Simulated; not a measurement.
Reactions of CH₉NSi₂, SMILES `CN[SiH2][SiH3]`.

Isolated molecules relaxed with PBE0-D4/def2-TZVP; ΔE leaves out vibrations. CCSD(T)/CBS is the MP2 limit (def2-TZVPP, def2-QZVPP) plus CCSD(T) − MP2 in def2-TZVPP, frozen cores. This one scheme is used for every species. DFT in def2-TZVPP. def2 core potentials past Kr. For Ge, Se, Sn outer-core shells are correlated without core-valence functions, which leaves a few kJ/mol of doubt a bond. Scalar relativity is left out up to krypton. One conformer a species, not always the lowest.

| reaction | CCSD(T)/CBS(def2) (kJ/mol) |
| --- | --- |
| `CN[SiH2][SiH3]` + `O[SiH3]` → `[SiH3]O[SiH2][SiH3]` + CH₃NH₂ | -59 |
| `CN[SiH2][SiH3]` + `C[SeH]` → `C[Se]C` + `N[SiH2][SiH3]` | -43 |
| `CN[SiH2][SiH3]` + `OC(F)[SiH3]` → `FC([SiH3])O[SiH3]` + `CN[SiH3]` | -85 |
| `CN[SiH2][SiH3]` + `B[C](=C)[SnH3]` → `BC(=C)[SiH2][SiH3]` + `C[NH][SnH3]` | 34 |
| `CN[SiH2][SiH3]` + HCl → `CN[SiH2]Cl` + SiH₄ | ? |
| `CN[SiH2][SiH3]` + `[SH][GeH3]` → `[SiH3][SiH2][S][GeH3]` + CH₃NH₂ | -27 |
| `CN[SiH2][SiH3]` + `CF` → `FC[SiH3]` + `CN[SiH3]` | 20 |
| `CN[SiH2][SiH3]` + `CNCO` → `CN(C)CO` + `N[SiH2][SiH3]` | ? |
| `CN[SiH2][SiH3]` + NH₃ → `CN[SiH2]N` + SiH₄ | ? |
| `CN[SiH2][SiH3]` + `O[SiH2]S` → `[SiH3][SiH2]O[SiH2]S` + CH₃NH₂ | -58 |

Fill in the missing values. (An estimate is asked.)

The program gave: `CN[SiH2][SiH3]` + HCl → `CN[SiH2]Cl` + SiH₄: -121.8 kJ/mol; `CN[SiH2][SiH3]` + `CNCO` → `CN(C)CO` + `N[SiH2][SiH3]`: -24.9 kJ/mol; `CN[SiH2][SiH3]` + NH₃ → `CN[SiH2]N` + SiH₄: -67.2 kJ/mol.

Largest T1 diagnostic: 0.013, for `B[C](=C)[SnH3]`.

Wall-clock times of runs on species here (2 to 14 atoms): PBE0-D4/def2-TZVPP single point (26 runs), 0.2 to 7.5 s each; PBE0-D4/def2-TZVP relaxation (26 runs), 0.65 s to 3.1 min each; MP2/def2-QZVPP single point (21 runs), 4.3 to 57 s each; PBE0-D4/def2-TZVP vibrational analysis (20 runs), 1.5 s to 3.4 min each. They ran on 2 to 4 threads of various AMD EPYC, Arm Neoverse and Intel Xeon processors (where recorded). Some hosts were shared with other jobs. The program was a development build.
